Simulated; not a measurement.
The same group exchange along the group B, Al, In.

Gas-phase electronic energies from the program, PBE0-D4/def2-TZVP geometries. CBS: MP2 limit from def2 TZ/QZ plus the TZ coupled-cluster correction, frozen cores. DFT in def2-TZVPP. B3LYP here is the variant with VWN-RPA as its local correlation; programs differ in this. def2 core potentials past Kr. For In outer-core shells are correlated without core-valence functions, which leaves a few kJ/mol of doubt a bond. One conformer a species, not always the lowest.

```csv
reaction,B2PLYP (kJ/mol),B3LYP-D4 (kJ/mol),HF/CBS(def2) (kJ/mol)
`OBN[SiH3]` + `CC(F)(F)Cl` → `FC(F)([SiH3])Cl` + `CNBO`,133,127,149
`[OH][AlH][NH][SiH3]` + `CC(F)(F)Cl` → `FC(F)([SiH3])Cl` + `C[NH][AlH][OH]`,151,144,166
`[OH][InH][NH][SiH3]` + `CC(F)(F)Cl` → `FC(F)([SiH3])Cl` + `C[NH][InH][OH]`,158,150,175
```

Task: Give the CCSD(T)/CBS values in the same order. (Best estimate.)

Result: Computed: 137, 154, 161 kJ/mol.

Largest T1 diagnostic: 0.016, for `C[NH][InH][OH]`.

Wall-clock times of runs on species here: PBE0-D4/def2-TZVP vibrational analysis (6 runs), 44 s to 2.3 min each. They ran on 2 to 4 threads of various AMD EPYC, Arm Neoverse and Intel Xeon processors. Shared hosts; development build.
